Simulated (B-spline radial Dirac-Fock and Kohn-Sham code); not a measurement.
**Form factor and incoherent scattering function of Pa⁴⁰⁺**

System: Pa⁴⁰⁺, [Kr] 4d10 4f5.

Input of the calculation (task.json; shells as n, l, electrons):

```json
{"items": [{
  "Z": 91,
  "q": 40,
  "cfg": [[1, 0, 2], [2, 0, 2], [2, 1, 6], [3, 0, 2], [3, 1, 6], [3, 2, 10], [4, 0, 2], [4, 1, 6], [4, 2, 10], [4, 3, 5]],
  "A": 231,
  "rrms": 5.6995,
  "do": ["scatter"],
  "s": [0.0, 0.05, 0.1, 0.15, 0.2, 0.25, 0.3, 0.35, 0.4, 0.45, 0.5, 0.6, 0.7, 0.8, 0.9, 1.0, 1.1, 1.2, 1.4, 1.6, 1.8, 2.0, 2.5, 3.0, 3.5, 4.0, 5.0, 6.0],
  "pz": [0, 0.1, 0.14, 0.19, 0.25, 0.35, 0.47, 0.64, 0.88, 1.2, 1.6, 2.2, 3.0, 4.1, 5.6, 7.7, 10.0, 14.0, 19.0, 26.0, 36.0],
  "hv_scatter": [2000, 5000, 8047.8, 10000, 17479.3, 30000, 500000, 1000000]
}]}
```

Command: `python xray_run.py task.json out`

The computed values come from a radial atomic solver: relativistic Hartree-Fock (Dirac-Fock) wave functions, averaged over the configuration. f₀ is the Fourier transform of the spherical electron density, S the Waller-Hartree incoherent function, and s = sin θ/λ. The electron scattering factor follows from the Mott-Bethe formula f_e = 0.023934 Å⁻¹·(Z − f₀)/s².

```
s (Å⁻¹)      f₀       S  f_e (Å)
      0  51.000   0.000        –
   0.05  50.940   0.045  383.521
    0.1  50.760   0.181   96.312
   0.15  50.461   0.405   43.122
    0.2  50.048   0.713   24.503
   0.25  49.525   1.101   15.883
    0.3  48.896   1.563   11.197
   0.35  48.169   2.094    8.368
    0.4  47.350   2.684    6.529
   0.45  46.448   3.328    5.266
    0.5  45.471   4.017    4.359
    0.6  43.331   5.500    3.169
    0.7  41.006   7.072    2.442
    0.8  38.571   8.682    1.961
    0.9  36.101  10.289    1.622
      1  33.659  11.862    1.372
    1.1  31.302  13.385    1.181
    1.2  29.074  14.846    1.029
    1.4  25.119  17.579    0.804
    1.6  21.914  20.080    0.646
    1.8  19.429  22.381    0.529
      2  17.548  24.501    0.440
    2.5  14.485  29.035    0.293
      3  12.340  32.533    0.209
    3.5  10.393  35.212    0.157
      4   8.651  37.327    0.123
      5   6.238  40.516    0.081
      6   5.051  42.825    0.057
```

f₀ starts at the number of electrons, 51, and has fallen to half at s ≈ 1.38 Å⁻¹. The sum of ⟨r²⟩ over the electrons is 3.275 bohr². For an ion f_e diverges as s goes to zero, because of the net charge.
